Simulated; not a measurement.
Species: SO$_{2}$, charge 0, multiplicity 1. 
Coordinates optimised at B3LYP-D3(BJ)/def2-TZVP:
```xyz
3

S      0.0030    -0.0061     0.3657
O      0.0167     1.2445    -0.3451
O     -0.0228    -1.2322    -0.3863
```

Quantity: vertical ionisation energy (to the doublet state of charge +1; each state is the SCF solution reached for its spin; for the doublet the Hartree-Fock reference is unstable and T1 is 0.032; for the singlet the Hartree-Fock reference is unstable and T1 is 0.021), in eV. Cores are frozen in the correlated levels unless marked. Open shells are spin-unrestricted. Spin-orbit coupling is left out. Non-relativistic. 

```csv
level,program,vertical ionisation energy (eV)
PBE/def2-TZVPD,unnamed code,12.14
r2SCAN/def2-TZVPD,unnamed code,12.23
CAM-B3LYP/def2-TZVPD,unnamed code,12.64
B2PLYP/def2-TZVPD,unnamed code,[?]
```

Task: Some entries are withheld; supply them.

Result: 
- B2PLYP/def2-TZVPD, vertical ionisation energy (eV): 12.62
